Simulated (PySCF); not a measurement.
Spectrum to structure. Method: TDDFT B3LYP/def2-SVPD, vertical, gas phase, core orbitals frozen in the response (PySCF 2.14.0, density-fitted response routines). Geometries: GFN2-xTB, one conformer each.

```json
{"state": "S1", "E (eV)": "5.61", "λ (nm)": "221.1", "f": "0.0004"}
{"state": "S2", "E (eV)": "5.79", "λ (nm)": "214.0", "f": "0.0021"}
{"state": "S3", "E (eV)": "5.82", "λ (nm)": "213.0", "f": "0.0019"}
{"state": "S4", "E (eV)": "6.39", "λ (nm)": "194.0", "f": "0.0040"}
{"state": "S5", "E (eV)": "6.57", "λ (nm)": "188.6", "f": "0.0019"}
{"state": "S6", "E (eV)": "7.18", "λ (nm)": "172.7", "f": "0.187"}
{"state": "S7", "E (eV)": "7.24", "λ (nm)": "171.2", "f": "0.073"}
{"state": "S8", "E (eV)": "7.28", "λ (nm)": "170.2", "f": "0.110"}
```

Triplets computed (Tamm–Dancoff): 4.70, 5.07, 5.08 eV.

Orbital energies (eV): HOMO-3 -8.95, HOMO-2 -8.23, HOMO-1 -8.04, HOMO -7.99, LUMO -0.89, LUMO+1 -0.75, LUMO+2 0.13.

Question: Which candidate is it? All have the formula C3H8O2Si2.
A. `O=C(O)[SiH]1C[SiH2]C1`
B. `C#CC[Si@@H](O)O[SiH3]`
C. `O=C(/C=C\[SiH3])O[SiH3]`
D. `[SiH3][SiH2]O/C=C/C=O`
E. `CO[Si@@H](O)C#C[SiH3]`

Answer: E. Its S1 lies at 5.61 eV; the nearest of the others has S1 at 4.80 eV. S1 is HOMO→LUMO (65%), HOMO-1→LUMO+1 (14%), HOMO-1→LUMO (14%). Löwdin shares by element: HOMO carbon 72% or more, oxygen 9% or more, silicon 6% or more; LUMO carbon 52% or more, silicon 25% (atoms not listed hold the other 24%). At the same level the other candidates give, for their lowest levels:
- `O=C/C=C/O[SiH2][SiH3]`: 3.65 eV (f 0.000); 5.22 eV (f 0.391); 5.39 eV (f 0.001); 5.45 eV (f 0.064); 6.02 eV (f 0.001); T1 3.21 eV; HOMO -7.08, LUMO -1.89 eV
- `C#CC[Si@@H](O)O[SiH3]`: 6.43 eV (f 0.005); 6.51 eV (f 0.002); 6.66 eV (f 0.025); 6.80 eV (f 0.002); 6.85 eV (f 0.004); T1 5.50 eV; HOMO -7.33, LUMO -0.15 eV
- `O=C(O)[SiH]1C[SiH2]C1`: 4.80 eV (f 0.001); 5.66 eV (f 0.001); 6.12 eV (f 0.003); 6.42 eV (f 0.205); 6.69 eV (f 0.085); T1 4.21 eV; HOMO -7.52, LUMO -1.31 eV
- `O=C(/C=C\[SiH3])O[SiH3]`: 4.60 eV (f 0.001); 5.53 eV (f 0.000); 5.78 eV (f 0.278); 6.07 eV (f 0.003); 6.26 eV (f 0.017); T1 3.74 eV; HOMO -8.00, LUMO -2.20 eV

Shape of the structure used: `[CH3:1][O:2][Si@@H:3]([OH:4])[C:5]#[C:6][SiH3:7]`: C1–O2–Si3–O4 -177°, H–O4–Si3–O2 32°.

Run times: 5 timed runs behind this (TDDFT B3LYP/def2-SVPD; inputs of 15 atoms) took 71 to 89 s of wall time each (median 73 s), on one thread of Arm Neoverse N1. The hosts were shared with other jobs.
